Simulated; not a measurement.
The numbers below are computed, except where a source is named.
A nucleus of charge 92.3 with 91 electrons, 91 electrons, occupied as [Rn] 5f3 7s2.

Level of theory: Dirac Kohn-Sham, PBE, spin-unpolarised, spherical densities, point nucleus; open shells fill j = l - 1/2 first (a radial shooting solver on a logarithmic mesh with Libxc functionals).

Energy parts (hartree):
| part | energy |
|---|---|
| total | -28319.8953 |
| kinetic | 34822.5969 |
| electron-nucleus | -73179.6019 |
| Hartree | 10518.3244 |
| exchange-correlation | -481.2148 |

Orbitals (lengths in bohr, moments of r in powers of bohr; r(90%) holds 90 % of the orbital's charge):
| orbital | occ. | eigenvalue (hartree) | <r^2> | <1/r> | <r^4> | r(90%) |
|---|---|---|---|---|---|---|
| 1s1/2 | 2 | -4291.242 | 0.0002589 | 123.8 | 1.919e-07 | 0.0251 |
| 2s1/2 | 2 | -802.7103 | 0.003814 | 31.30 | 0.00002603 | 0.0890 |
| 2p1/2 | 2 | -773.8866 | 0.002628 | 31.17 | 0.00001490 | 0.0771 |
| 2p3/2 | 4 | -630.8419 | 0.003794 | 22.87 | 0.00002830 | 0.0907 |
| 3s1/2 | 2 | -203.1426 | 0.02468 | 11.37 | 0.0009260 | 0.216 |
| 3p1/2 | 2 | -190.0926 | 0.02218 | 11.26 | 0.0007860 | 0.208 |
| 3p3/2 | 4 | -157.1032 | 0.02831 | 9.068 | 0.001254 | 0.234 |
| 3d3/2 | 4 | -136.5633 | 0.02123 | 8.972 | 0.0007936 | 0.209 |
| 3d5/2 | 6 | -129.8869 | 0.02286 | 8.531 | 0.0009070 | 0.216 |
| 4s1/2 | 2 | -52.17172 | 0.1144 | 4.872 | 0.01878 | 0.456 |
| 4p1/2 | 2 | -46.29584 | 0.1142 | 4.756 | 0.01914 | 0.459 |
| 4p3/2 | 4 | -37.68135 | 0.1417 | 4.003 | 0.02927 | 0.510 |
| 4d3/2 | 4 | -28.36094 | 0.1410 | 3.823 | 0.03070 | 0.518 |
| 4d5/2 | 6 | -26.77929 | 0.1498 | 3.668 | 0.03453 | 0.534 |
| 4f5/2 | 6 | -14.53148 | 0.1434 | 3.402 | 0.03674 | 0.542 |
| 4f7/2 | 8 | -14.11826 | 0.1477 | 3.344 | 0.03890 | 0.550 |
| 5s1/2 | 2 | -11.92522 | 0.4919 | 2.161 | 0.3393 | 0.936 |
| 5p1/2 | 2 | -9.64324 | 0.5348 | 2.048 | 0.4083 | 0.982 |
| 5p3/2 | 4 | -7.59862 | 0.6639 | 1.769 | 0.6301 | 1.09 |
| 5d3/2 | 4 | -4.26773 | 0.8424 | 1.546 | 1.072 | 1.25 |
| 5d5/2 | 6 | -3.96423 | 0.8981 | 1.488 | 1.221 | 1.29 |
| 5f5/2 | 3 | -0.53973 | 2.372 | 0.9583 | 12.05 | 2.24 |
| 5f7/2 | 0 | -0.50627 | 2.513 | 0.9336 | 13.71 | 2.31 |
| 6s1/2 | 2 | -2.16821 | 2.368 | 0.9155 | 8.009 | 2.07 |
| 6p1/2 | 2 | -1.50294 | 2.955 | 0.8124 | 12.86 | 2.33 |
| 6p3/2 | 4 | -1.15945 | 3.839 | 0.6980 | 21.87 | 2.66 |
| 7s1/2 | 2 | -0.44241 | 14.12 | 0.3544 | 287.2 | 5.07 |

The highest occupied level is 7s1/2 at -12.039 eV. The configuration is held as typed, so some empty levels lie below it. The density falls to 0.001 e/bohr^3 at r = 4.88 bohr.

Timing: the calculation behind this took 0.19 s of wall time on one thread (processor not recorded).
